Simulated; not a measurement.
Reactions of `[AlH2][NH][SiH2][GeH3]`.

Gas-phase electronic energies from the program, PBE0-D4/def2-TZVP geometries. CBS: MP2 limit from def2 TZ/QZ plus the TZ coupled-cluster correction, frozen cores. This one scheme is used for every species. Functionals use def2-TZVPP. For Br, Ga, Ge, Se outer-core shells are correlated without core-valence functions, which leaves a few kJ/mol of doubt a bond. Scalar relativity is left out up to krypton. Each species was taken in one conformer, which may not be the lowest. Close contacts that the SMILES don't draw, and that count in the energies: Ga···O 2.24 Å in `O[SiH2][CH2][GaH2]`; Ga···O 2.24 Å in `O[SiH]([GeH3])[CH2][GaH2]`.

```csv
reaction,ωB97X-V (eV),PBE-D4 (eV),CCSD/CBS(def2) (eV),CCSD(T)/CBS(def2) (eV)
`[AlH2][NH][SiH2][GeH3]` + H–F → `F[SiH2][NH][AlH2]` + GeH₄,-1.51,-1.27,-1.48,-1.44
`[AlH2][NH][SiH2][GeH3]` + `FC#CF` → `F[SiH2][NH][AlH2]` + `FC#[C][GeH3]`,-3.27,-2.95,-3.45,-3.44
`[AlH2][NH][SiH2][GeH3]` + `C=[Se]` → `[GeH3][CH]=[Se]` + `[AlH2][NH][SiH3]`,0.25,0.33,0.24,0.24
`[AlH2][NH][SiH2][GeH3]` + Br₂ → `[AlH2][NH][SiH2]Br` + `[GeH3][Br]`,-2.76,-2.49,-2.80,-2.77
`[AlH2][NH][SiH2][GeH3]` + H₂ → `[SiH3][GeH3]` + `[NH2][AlH2]`,0.25,0.26,0.27,0.31
`[AlH2][NH][SiH2][GeH3]` + `O[SiH2][CH2][GaH2]` → `O[SiH]([GeH3])[CH2][GaH2]` + `[AlH2][NH][SiH3]`,0.02,0.01,0.02,0.01
`[AlH2][NH][SiH2][GeH3]` + `N[SiH2][SiH3]` → `[AlH2][NH][SiH2][SiH3]` + `N[SiH2][GeH3]`,0.00,0.00,0.01,0.01
`[AlH2][NH][SiH2][GeH3]` + `OC(O)O` → `OC(O)[O][GeH3]` + `[AlH2][NH][SiH3]`,-0.17,0.04,-0.13,-0.12
`[AlH2][NH][SiH2][GeH3]` + silanol → `[AlH2][O][SiH3]` + `N[SiH2][GeH3]`,-0.58,-0.48,-0.59,-0.55
`[AlH2][NH][SiH2][GeH3]` + HCl → `[AlH2][NH][SiH2]Cl` + GeH₄,-1.05,-0.90,-1.03,-1.01
```

Largest T1 diagnostic: 0.015, for `C=[Se]`.

Wall-clock times of runs on species here (2 to 14 atoms): PBE-D4/def2-TZVPP single point (26 runs), 0.1 to 7.5 s each on 2 to 4 threads, plus one NVIDIA H100 GPU for one of the runs; PBE0-D4/def2-TZVP vibrational analysis (23 runs), 0.15 s to 3.2 min each on 2 to 4 threads, plus one NVIDIA H100 GPU for 2 of the runs. They ran on various AMD EPYC, Arm Neoverse and Intel Xeon processors (where recorded). Some hosts and some GPUs were shared with other jobs. The program was a development build.
